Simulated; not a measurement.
PBE against PBE0 for Al2(mu-OH)2F4, multiplicity 1. Each level is taken at its own relaxed geometries (where no basis is named, def2-SVP; DFT functionals carry a dispersion term only where D3 is named).

The structure compared is the lowest at PBE0 among those that both levels reach and that pass the checks made (modes over 15 cm⁻¹, clear bonding, no singlet with degenerate open orbitals and, where defined, T1 under 0.022 for singlets or 0.03 for open shells and <S²> within 0.1 of the pure value). Its geometry at PBE0:

```xyz
10

Al    -0.2302     1.0183    -0.9257
Al     0.2303    -1.0183     0.9257
O     -1.1091     0.1275     0.4162
H     -1.9068     0.3777     0.8898
F      0.0420     2.6060    -0.5365
F     -0.7849     0.6795    -2.4501
O      1.1092    -0.1275    -0.4161
H      1.9067    -0.3778    -0.8899
F      0.7850    -0.6796     2.4501
F     -0.0419    -2.6060     0.5364
```
Charge 0, spin multiplicity 1.

```csv
quantity,PBE,PBE0,PBE − PBE0
"lost Al–F, Al–O; formed Al–F, Al–F (bonds: 5 Al–F, 3 Al–O, 2 H–O) (C1) above Al2(mu-OH)2(F)4 (C2h) (kcal/mol)",10.0,10.8,-0.8
D2h saddle (mode on H atoms) above the C2h minimum (kcal/mol),0.2,0.0,+0.1
mean F–Al bond (Å),1.671,1.657,+0.014
mean O–Al bond (Å),1.852,1.835,+0.018
mean O–H bond (Å),0.971,0.961,+0.010
highest mode (cm⁻¹),3803,3957,-154
harmonic zero-point energy (kcal/mol),25.48,26.35,-0.87
```

Energy differences are electronic, without zero-point terms. The ab initio and DFT runs are restricted. PBE started from a stationary point reached with GFN2-xTB; PBE0 started from a stationary point reached with GFN2-xTB. Only some starts were tried; other isomers or loose complexes may lie lower. Modes are matched by rank, not by symmetry. 

PBE0 is itself an approximate functional, so these are differences between two approximations. Differences are taken before rounding.
Bonds are judged by distance (1.2 times the sum of covalent radii, 1.32 for bridging hydrogen, 1.5 where pieces are held stiffly; atoms across a flat four-ring of two O, N, S or halogen bridges, and doubly bridged s-block atoms, are not joined).
